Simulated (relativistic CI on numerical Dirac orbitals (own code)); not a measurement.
## Sg XLVIII: computed level list

These numbers are calculated, not measured: Dirac-Coulomb-Breit CI, orbitals from a KLI potential per configuration, model QED (radiative potential, 1s self-energy scaled to tabulated hydrogen-like ionisation energies), unscaled Slater integrals (own radial code, finite nucleus).

Configurations in the expansion (outside the closed core [Ar] 3d10): 4s²4p⁶4d¹⁰4f¹³, 4s²4p⁶4d⁹4f¹⁴, 4s²4p⁶4d¹⁰4f¹²5s, 4s²4p⁶4d¹⁰4f¹¹5s², 4s²4p⁶4d¹⁰4f¹²5p, 4s²4p⁵4d¹⁰4f¹⁴, 4s²4p⁶4d¹⁰4f¹¹5s5p, 4s²4p⁶4d¹⁰4f¹²5d, 4s²4p⁶4d⁹4f¹³5s, 4s²4p⁶4d¹⁰4f¹¹5p², 4s²4p⁶4d⁹4f¹²5s², 4s4p⁶4d¹⁰4f¹⁴, 4s²4p⁶4d⁸4f¹⁴5s, 4s²4p⁶4d¹⁰4f¹²5f, 4s²4p⁶4d⁹4f¹³5p, 4s²4p⁶4d⁸4f¹⁴5p. Levels of other configurations are missing.

The lowest level is 4s²4p⁶4d¹⁰4f¹³ ²F°7/2, with 100 % of that term; Hund's rules for 4s²4p⁶4d¹⁰4f¹³ give ²F° with J = 7/2, in agreement.

```
No.   Configuration  Term     J   E (eV)    %  Next component (%)  Lifetime (s)
  1  4s²4p⁶4d¹⁰4f¹³   ²F°   7/2    0.000  100                                  
  2  4s²4p⁶4d¹⁰4f¹³   ²F°   5/2   27.657  100                          5.90e-06
  3      4f¹²(3H)5s    ⁴H  13/2  355.464   93                7 ²I              
  4      4f¹²(3H)5s    ²H  11/2  357.512   62               31 ⁴H              
  5      4f¹²(3F)5s    ⁴F   9/2  357.783   62               34 ²G      1.27e-06
  6      4f¹²(3F)5s    ²F   7/2  359.096   41               38 ²G      4.91e-07
  7      4f¹²(1D)5s    ²D   5/2  365.670   52               30 ⁴P              
  8      4f¹²(1D)5s    ²D   3/2  366.074   54               21 ⁴F              
  9      4f¹²(3P)5s    ⁴P   1/2  377.909   43               41 ²S              
 10      4f¹²(3H)5s    ⁴H  11/2  383.122   68               32 ²H      3.83e-06
 11      4f¹²(3H)5s    ⁴H   9/2  383.127   73               21 ²H      4.17e-06
 12      4f¹²(3F)5s    ⁴F   7/2  385.183   63               21 ²G      1.58e-06
 13      4f¹²(1G)5s    ²G   9/2  385.821   38               32 ⁴F      2.65e-06
 14      4f¹²(3F)5s    ⁴F   5/2  386.553   65               33 ²F              
 15      4f¹²(3F)5s    ²F   7/2  386.909   56               19 ⁴F      4.29e-07
 16      4f¹²(3P)5s    ⁴P   5/2  392.804   55               32 ²F      1.38e-06
 17      4f¹²(3F)5s    ⁴F   3/2  393.252   38               33 ²P              
 18      4f¹²(1I)5s    ²I  13/2  394.507   93                7 ⁴H              
 19      4f¹²(1I)5s    ²I  11/2  394.662   92                6 ²H              
 20      4f¹²(3P)5s    ⁴P   3/2  397.157   65               32 ²P              
 21      4f¹²(3P)5s    ²P   1/2  398.583   69               31 ⁴P              
 22      4f¹²(3H)5s    ⁴H   7/2  411.493   68               28 ²G      1.32e-06
 23      4f¹²(3H)5s    ²H   9/2  412.816   47               25 ⁴H      1.60e-06
 24      4f¹²(1D)5s    ²D   3/2  418.484   45               38 ⁴F      3.34e-07
 25      4f¹²(1D)5s    ²D   5/2  418.832   43               26 ²F      4.16e-08
 26      4f¹²(1S)5s    ²S   1/2  434.295   58               26 ⁴P              
 27      4f¹²(3H)5p   ⁴G°  11/2  455.997   56              22 ²H°      1.42e-11
 28      4f¹²(3H)5p   ²I°  13/2  457.404   43              26 ⁴I°      1.37e-11
 29      4f¹²(1G)5p   ²F°   7/2  458.162   32              32 ⁴D°      1.42e-11
 30      4f¹²(3F)5p   ²G°   9/2  459.142   36              27 ²H°      1.38e-11
```

Energies count from the lowest computed level; ° marks odd parity; lifetimes are radiative, by E1, M1, E2, M2 decay to levels of this space only; some are left blank where a channel outside the calculation adds to the decay or the decay crosses a small, uncertain gap. Percentages are summed over parent terms; the parents shown are those of the largest component, closed shells are left out there.

The mean weight of the leading LS term, summed over parents, in these 30 levels is 60 %, and that of the leading jj configuration (from the same eigenvectors) 99 %, so jj coupling describes them better and the LS labels are nominal.

At this charge energies of transitions that change n are usually good to better than 1 %, and those within a shell (Δn = 0) to a few per cent.

LS names give the leading component of a level, which can be under half, so a name can repeat, a term be missing and a line seem to break the LS rules.

The calculation behind this took 1.1 s of wall time on one thread (processor not recorded).
